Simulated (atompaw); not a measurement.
## PBEsol PAW (atompaw) dataset for La, scalar-relativistic all-electron reference.

The input file (atompaw 4.2.0.5):

```
La 57
GGA-PBESOL scalarrelativistic loggrid 2001 logderivrange -3 5 201
6 6 5 4 0 0
6 0 1.5
6 1 0
5 2 1
4 3 0
0 0 0
c
c
c
c
c
v
c
c
c
c
v
c
c
v
v
3
3.00 2.80 2.65 2.35
y
0.6
n
y
2.7
n
y
0.55
n
y
0.85
n
custom rrkj vanderbiltortho sinc
4 0 troulliermartins
3.00
3.00
3.00
3.00
3.00
3.00
1.10
1.10
PWSCFOUT
UPFDX 0.0125d0 UPFXMIN -7.d0 UPFZMESH 57.d0
END
```

Command:

```bash
atompaw < La.input > La.log
```

The program printed (summary file):

```
[... start of the log left out ...]
         rc =    3.0002549468383508
        irc =         1512
   rc_shape =    2.8054152398235082
    rc_vloc =    2.6586935749087521
    rc_core =    2.3560154287795405
   Vloc: Norm-conserving Troullier-Martins with l= 4;e=   0.0000E+00
   Projector type: RRKJ pseudization + Vanderbilt ortho.
   Sinc^2 compensation charge shape zeroed at   2.8054E+00

 Number of basis functions     8
 No.   n  nodes  l      Energy         Cp coeff         Occ
  1    6    5    0   -0.4396287E+00  0.3283814E+00  0.1500000E+01
  2  999    6    0    0.6000000E+00  0.7925742E+00  0.0000000E+00
  3    6    4    1   -0.2423779E+00  0.1432890E+01  0.0000000E+00
  4  999    5    1    0.2700000E+01  0.2621245E+00  0.0000000E+00
  5    5    2    2   -0.4199209E+00 -0.5078991E+02  0.1000000E+01
  6  999    3    2    0.5500000E+00 -0.1759984E+00  0.0000000E+00
  7    4    0    3   -0.5274972E+00  0.1010655E+03  0.0000000E+00
  8  999    1    3    0.8500000E+00  0.2766249E+03  0.0000000E+00

 Eigenvalues of overlap operator (in the basis of projectors):
    1       -1.76137002E-02
    2        8.71656774E-03
    3        2.25259645E-02
    4        1.78486884E+00
    5        2.68161922E+00
    6        3.08233316E+00
    7        4.01312064E+01
    8        1.15097962E+05

The overlap operator has at least one negative eigenvalue!
It might be not positive definite...
Program is stopping.
This probably means that your projectors are too similar
or that your PAW basis is incomplete.
Advice: try to change your input parameters (f.i. : reference energies).
```

The run stopped because the overlap operator built from these waves and projectors is not positive definite.

The run took about 8.6 s on one core of a shared server CPU.
